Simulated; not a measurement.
Np3+, configuration [Hg] 5f4 6p5.75 7s0.25 (fractional occupations, a model configuration).

Calculated with a radial shooting solver on a logarithmic mesh with Libxc functionals: scalar-relativistic Kohn-Sham, LDA (Slater exchange, Perdew-Wang correlation), spin-polarised, spherical densities, finite nucleus; open shells are filled with parallel spins first (spin-orbit coupling, left out, can overturn this in heavy ions); Fermi nuclear charge, rms radius 5.7436 fm.

Energy parts (hartree):
part                       energy
total                 -28732.5640
kinetic                33886.2627
electron-nucleus      -72752.9107
Hartree                10600.3275
exchange-correlation    -466.2436

Orbitals (lengths in bohr, moments of r in powers of bohr; <r^-3> diverges for s and p1/2):
orbital,occ.,eigenvalue (hartree),<1/r>,<r^-3>
1s up,1,-4371.757,124.9,-
1s down,1,-4371.757,124.9,-
2s up,1,-821.7159,29.45,-
2s down,1,-821.7149,29.45,-
2p up,3,-681.0746,24.48,49690
2p down,3,-681.0736,24.48,49690
3s up,1,-208.9184,10.85,-
3s down,1,-208.9040,10.85,-
3p up,3,-169.9615,9.454,12100
3p down,3,-169.9467,9.454,12100
3d up,5,-136.5422,8.763,1333
3d down,5,-136.5302,8.763,1333
4s up,1,-54.24557,4.741,-
4s down,1,-54.23454,4.741,-
4p up,3,-41.51458,4.161,3202
4p down,3,-41.50432,4.161,3201
4d up,5,-28.84962,3.759,322.1
4d down,5,-28.83841,3.760,322.1
4f up,7,-15.48811,3.418,72.30
4f down,7,-15.47256,3.419,72.31
5s up,1,-12.87036,2.149,-
5s down,1,-12.82042,2.153,-
5p up,3,-8.90126,1.850,769.9
5p down,3,-8.83766,1.855,774.6
5d up,5,-4.76883,1.536,63.18
5d down,5,-4.69100,1.541,63.71
6s up,1,-2.76093,0.9260,-
6s down,1,-2.67689,0.9207,-
6p up,3,-1.78446,0.7456,131.3
6p down,2.75,-1.71577,0.7369,127.2
5f up,4,-1.07544,0.9909,6.531
5f down,0,-0.99281,0.9818,6.443
6d up,0,-0.87791,0.5135,6.721
7s up,0.25,-0.85369,0.4017,-
6d down,0,-0.83527,0.5016,6.273
7s down,0,-0.82388,0.3956,-
7p up,0,-0.61958,0.3271,26.62
7p down,0,-0.59745,0.3201,25.29
6f up,0,-0.34926,0.2634,0.4794
6f down,0,-0.33566,0.2533,0.4501

The highest occupied level is 7s up at -23.230 eV. The configuration is held as typed, so some empty levels lie below it. The electron density at the nucleus is 7.433e+06 e/bohr^3 (large components only). The spin density at the nucleus is 63.00 e/bohr^3 (1s -0.09, 2s -1.49, 3s -7.47, 4s 5.73, 5s -35.23, 6s 22.92, 7s 78.62). Summed over all electrons, <r^2> = 53.26 bohr^2, which gives a Langevin (diamagnetic) susceptibility term of -42.2 x 10^-6 cm^3/mol.

The calculation behind this needed 0.32 s on one thread (processor not recorded).
